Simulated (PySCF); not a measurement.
# Telling isomers of C4H5Cl2F apart by NMR

PySCF 2.14.0 with density-fitted response routines calculation with GFN2-xTB structure and NMR shieldings at PBE0/pcSseg-1/GIAO; no solvent, single conformer, rapidly exchanging positions averaged, non-relativistic.

Scale: TMS for $^{1}$H (σref 31.72), $^{13}$C (σref 186.93) (reference shieldings calculated alike). Splittings of carbon signals by F and P are missing where no couplings were computed. Where no couplings were computed, multiplicities follow the n + 1 count of equivalent neighbours, and m marks all less simple cases (inequivalent or close neighbours, rings, F or P nearby). Shifts are as computed. Against solution values, carbons near 30 ppm lie about +3 ppm off and those near 130 ppm about +5 ppm; carbons on Cl a further +6 ppm (rms about the fit 2.1 ppm; single classes can miss by 10 ppm). Of 1328 compounds with measured shifts, 309 miss one by over three times the rms of a fit or turn the order of signals round; such compounds aren't used in these exercises. Signals without a measured value on file couldn't be tested in this way; 1H shifts scatter by 0.2 ppm about their fit, and single ones miss by 0.5 ppm. Carbons bonded to Cl come out too deshielded.

(1) Tabulate the signals of `F[C@@H]1C[C@H]1C(Cl)Cl`, `C/C(=C\F)C(Cl)Cl` and their relative energies.

(2) What is the quickest way to tell F[C@@H]1C[C@H]1C(Cl)Cl from C/C(=C\F)C(Cl)Cl?

Results:

(1) 
| SMILES | carbon types | δC | δH | E rel. (kcal/mol) |
| --- | --- | --- | --- | --- |
| F[C@@H]1C[C@H]1C(Cl)Cl | 3×CH 1×CH2 | 88.4, 77.1, 34.8, 17.9 | 4.75 (d, 1H), 4.49 (m, 1H), 2.05 (m, 1H), 1.46 (m, 1H), 0.71 (m, 1H) | 4.9 |
| C/C(=C\F)C(Cl)Cl | 1×C 2×CH 1×CH3 | 163.4, 129.2, 84.4, 14.0 | 7.76 (m, 1H), 6.03 (s, 1H), 1.95 (s, 3H) | 0.0 |

Energies are electronic energies at PBE0/pcSseg-1 on these geometries, without zero-point or thermal terms, each for the one conformer computed, which needn't be the lowest.

(2) Both give the same number of carbon signals, but DEPT or the intensities differ. The first has a three-membered-ring carbon (CH2) at 17.9 ppm, the second an alkene CH at 163.4 ppm. Their most deshielded carbons lie at 88.4 and 163.4 ppm. In the proton spectra the most deshielded non-exchanging signals are 4.75 (d, 1H) and 7.76 (m, 1H).

Of two timed runs behind this (PBE0/pcSseg-1 NMR shielding; inputs of 12 atoms), the shorter needed 17 s of wall time and the longer 33 s, on one thread of Arm Neoverse N1 or Arm Neoverse V1. The hosts were shared with other jobs, which can slow a run.
